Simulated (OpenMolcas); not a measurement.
Pa3+: moving or changing the point charges

Pa3+ among 12 point charges of -1 e arranged as a cuboctahedron (Oh), 2.77 Å from the ion.
```
   1.9587    1.9587    0.0000  -1.00
   1.9587   -1.9587    0.0000  -1.00
  -1.9587    1.9587    0.0000  -1.00
  -1.9587   -1.9587    0.0000  -1.00
   0.0000    1.9587    1.9587  -1.00
   0.0000    1.9587   -1.9587  -1.00
   0.0000   -1.9587    1.9587  -1.00
   0.0000   -1.9587   -1.9587  -1.00
   1.9587    0.0000    1.9587  -1.00
  -1.9587    0.0000    1.9587  -1.00
   1.9587    0.0000   -1.9587  -1.00
  -1.9587    0.0000   -1.9587  -1.00
```

- Program: OpenMolcas
- Method: SS-CASPT2, IPEA 0.25 Eh, imaginary shift 0.1 Eh (closed shells correlated: 6s 6p)
- Basis: ANO-RCC-VDZP [8s7p5d3f1g]
- Scalar Hamiltonian: DKH2, point nucleus
- Active space: 2 electrons in 7 orbitals (5f)
- State averaging: 2S+1 = 3 even, 21 roots; 2S+1 = 1 even, 28 roots kept (CI in the orbitals of an earlier block)
- Spin-orbit coupling: state interaction with AMFI integrals over the reference wave functions

Runs around this geometry, states (labels of O, the rotations of Oh). Energies in cm-1 above the lowest state or level, χT in cm3 K/mol; under a threefold ground state the first gap can be a small split of the lowest multiplet, not the spin-orbit step.

| R (Å) | Ground state | First state of that spin | First gap with spin-orbit (degeneracies) | Width of lowest J | χT at 300 K |
| --- | --- | --- | --- | --- | --- |
| 2.77 | 3T1 | 3T2 49 | 35 (3, 2) | 476 | 1.598 |
| 2.97 | 3T1 | 3T2 44 | 26 (3, 2) | 346 | 1.659 |
| 3.31 | 3T1 | 3T2 20 | 16 (3, 2) | 228 | 1.667 |

Taking the width of the lowest J multiplet as R^-n, n = -ln(228 / 476) / ln(3.31 / 2.77) = 4.1 between the shortest and longest distance.

Roots that are degenerate in the reference are averaged as groups; the widest CASPT2 spread within a group is 1200 cm-1 (the 3-fold group of multiplicity 1 near 4080 cm-1 above the lowest state of its run, R = 2.97). Shifts and gaps below about the spread of the groups concerned are not significant. Over all roots computed the reference weight is 0.85 to 0.94 in R = 2.77, 0.85 to 0.94 in R = 2.97, 0.86 to 0.94 in R = 3.31; the roots of lowest weight are the least certain, and an intruder state may touch them. This is an electrostatic model: the charges have no orbitals. No measured value stands beside these numbers.

Time and hardware: 3 timed runs behind this took 12 to 14 s of wall time each, on one thread of Arm Neoverse V1 (where recorded). Launch command: `OMP_NUM_THREADS=1 MOLCAS_MEM=2252 MOLCAS_PROJECT=a pymolcas a.inp > a.log`. Some hosts were shared, so the times are rough.
